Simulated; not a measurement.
C$_{2}$H$_{8}$AlClSi. The species carries charge 0 and has multiplicity 1. The bonds changed during the relaxation, so this is another structure than the one it started from.

```xyz
13

C    -1.183    0.544   -1.439
C    -1.184    0.861    0.027
Cl   -1.903   -0.597    0.998
Al    0.259    0.435    1.301
Si    1.978   -1.133    0.538
H    -0.754    1.405   -1.962
H    -0.563   -0.324   -1.669
H    -2.186    0.374   -1.842
H    -1.862    1.674    0.284
H     0.277    1.216    2.680
H     3.258   -0.432    0.221
H     1.565   -1.855   -0.701
H     2.298   -2.168    1.564
```

Question: What are the harmonic wavenumbers in cm⁻¹ at PBE0-D4/def2-TZVP (finite differences of forces, unscaled)? (Best estimate.)

Answer: the program gave: 57, 79, 90, 202, 242, 258, 311, 374, 411, 461, 492, 522, 568, 656, 866, 938, 939, 944, 993, 1097, 1144, 1289, 1399, 1465, 1492, 1921, 2187, 2194, 2201, 3036, 3102, 3119, 3138.

Question: Is this a minimum?

Answer: Yes, all 33 modes are real.

Question: Give the ideal-gas thermochemistry at 298.15 K and 1 bar (rigid rotor, harmonic oscillator; point group C1, symmetry number 1).

Answer: Zero-point energy 228.4 kJ/mol; H(298) − E = 254.7 kJ/mol; entropy 391.6 J/(mol·K), of which translation 168.8, rotation 119.1, vibration 103.7; G(298) − E = 138.0 kJ/mol. Modes under 100 cm⁻¹ are hindered rotations or soft bends, so the harmonic entropy is rough.

Question: And at 400, 500, 600, 800 and 1000 K?

Answer: 
```tsv
T (K)	H − E (kJ/mol)	S (J/mol/K)	G − E (kJ/mol)
400	270.1	435.7	95.8
500	287.4	474.3	50.2
600	306.5	509.2	1.0
800	349.2	570.3	-107.1
1000	396.2	622.7	-226.5
```

Wall times of runs on this molecule (13 atoms): PBE0-D4/def2-TZVP relaxation, 17 s; PBE0-D4/def2-TZVP vibrational analysis, 2.3 min. They ran on 4 threads (processor not recorded). The program was a development build.
